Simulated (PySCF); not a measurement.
# Field gradients at the hydrogen positions

C7H10F (charge +1).
Z-matrix (Å and degrees, GFN2-xTB geometry), rows numbered from 1:
```
C 
C   1  1.5189
C   2  1.5498  1  112.77
F   3  1.3693  2  109.85  1  -170.58
C   3  1.4486  2  111.44  1    68.49
C   5  1.3784  3  152.03  2   -57.94
C   6  1.3801  5   61.36  3   174.70
C   7  1.4301  5  149.13  6  -179.36
H   1  1.0871  2  111.89  3   -66.63
H   1  1.0870  2  111.24  3    55.44
H   1  1.0866  2  108.94  3   174.29
H   2  1.0912  1  110.98  3   122.78
H   2  1.0912  1  110.23  3  -117.83
H   3  1.1021  2  109.26  1   -53.27
H   6  1.0670  5  148.44  7   179.65
H   8  1.0966  7  107.89  5    93.02
H   8  1.0901  7  111.59  5   -24.38
H   8  1.0904  7  111.55  5  -150.16
```

Level: PBE0/pcSseg-1 (PySCF, non-relativistic); Q(2H) = 0.00286 b; rigid geometry, the same for H and D, with no vibrational averaging.

Problem. Rank these positions by the coupling χzz of a deuteron there, largest first.
A. H18 (methyl hydrogen)
B. H10 (methyl hydrogen)
C. H16 (methyl hydrogen)
D. H15 (hydrogen on carbon)
E. H9 (methyl hydrogen)
F. H14 (methine hydrogen)

Solution. D (228 kHz), E (213 kHz), B (209 kHz), A (200 kHz), C (195 kHz), F (180 kHz).

Problem. Tabulate Vzz, the asymmetry η and χzz = 234.96 MHz × Q × Vzz for every hydrogen position.

Solution. 
| atom | bonded to | bond length (Å) | Vzz (au) | η | χzz (kHz) |
| --- | --- | --- | --- | --- | --- |
| H9 | C1 | 1.087 | 0.3167 | 0.04 | 213 |
| H10 | C1 | 1.087 | 0.3104 | 0.03 | 209 |
| H11 | C1 | 1.087 | 0.3103 | 0.03 | 209 |
| H12 | C2 | 1.091 | 0.2974 | 0.05 | 200 |
| H13 | C2 | 1.091 | 0.2952 | 0.04 | 198 |
| H14 | C3 | 1.102 | 0.2674 | 0.06 | 180 |
| H15 | C6 | 1.067 | 0.3399 | 0.05 | 228 |
| H16 | C8 | 1.097 | 0.2904 | 0.06 | 195 |
| H17 | C8 | 1.090 | 0.2962 | 0.05 | 199 |
| H18 | C8 | 1.090 | 0.2973 | 0.05 | 200 |

Problem. How does χzz go with the bond length over the 10 C–H bonds?

Solution. A straight-line fit has a slope of -13.4 kHz for each 0.01 Å, with a correlation coefficient of -0.95, over lengths from 1.067 to 1.102 Å. The longer bonds have the smaller couplings here.

Geometry: GFN2-xTB, one conformer, isolated ion. GFN2-xTB bond lengths can be off by several hundredths of an ångström, more for odd bonds, and the gradients follow them. With so small a basis the couplings can be 20 % off.

Run time: the PBE0/pcSseg-1 NMR shielding run behind this (18 atoms in its input) took 26 s (wall time) on one thread (processor not recorded).
